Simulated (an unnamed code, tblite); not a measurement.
Cost and result up the ladder for W2(Me)6 (C₆H₁₈W₂) (26 atoms). Charge 0, multiplicity 1. Geometry: r2SCAN-D4/def2-SVP.

Cartesian coordinates in Å:
```
W -0.625 -0.854 -0.458
C 0.826 -2.101 -1.344
C -1.610 -1.688 1.210
C -1.887 0.143 -1.823
W 0.625 0.853 0.458
C 0.302 0.638 2.531
C -0.219 2.589 -0.393
C 2.588 0.419 -0.181
H 0.329 -2.876 -1.963
H 1.328 -2.614 -0.497
H 1.620 -1.619 -1.939
H -2.395 -0.952 1.484
H -1.012 -1.867 2.121
H -2.115 -2.630 0.917
H -2.380 1.070 -1.483
H -2.656 -0.558 -2.206
H -1.230 0.425 -2.673
H 0.722 1.511 3.071
H 0.888 -0.258 2.826
H -0.733 0.467 2.873
H -0.429 2.578 -1.476
H 0.410 3.470 -0.155
H -1.195 2.720 0.120
H 2.934 -0.626 -0.101
H 2.606 0.680 -1.260
H 3.309 1.081 0.340
```

The unnamed code on 4 threads of Arm Neoverse V2 on a shared host; xTB runs through tblite on one thread. Times are rough, summed over both states, and most runs start from the orbitals of an earlier one. No level here is sound enough to serve as a yardstick. The other state is a doublet.

In the def2 sets W takes a core potential; there is no spin–orbit coupling. The xTB rows come from tblite. HOMO above LUMO, or a gap near zero within one spin, warns that the state may not be the lowest or that an electron is smeared out.

Raw xTB energies of ions are shifted by several eV.

```
              level  functions  vertical IE (eV)                                     remarks
   PBE-D4/def2-TZVP        374              7.20  gap within one spin near zero (+1 doublet)
revPBE-D4/def2-TZVP        374              7.22     restricted SCF unstable in HF (singlet)
           GFN1-xTB         78             12.85                                           –
           GFN2-xTB         60             11.63                                           –
```

Problem. Estimate how long each takes.

Solution. PBE-D4/def2-TZVP 51 s; revPBE-D4/def2-TZVP 51 s. On shared hardware such times vary by a factor of up to 3.

Wall times with 26 atoms in the input: PBE-D4/def2-TZVP single point in the unnamed code (2 runs), 8 to 43 s each on 4 threads; revPBE-D4/def2-TZVP single point in the unnamed code (2 runs), 8 to 43 s each on 4 threads. They ran on Arm Neoverse V2. The machines were shared, and the unnamed code was a development build.
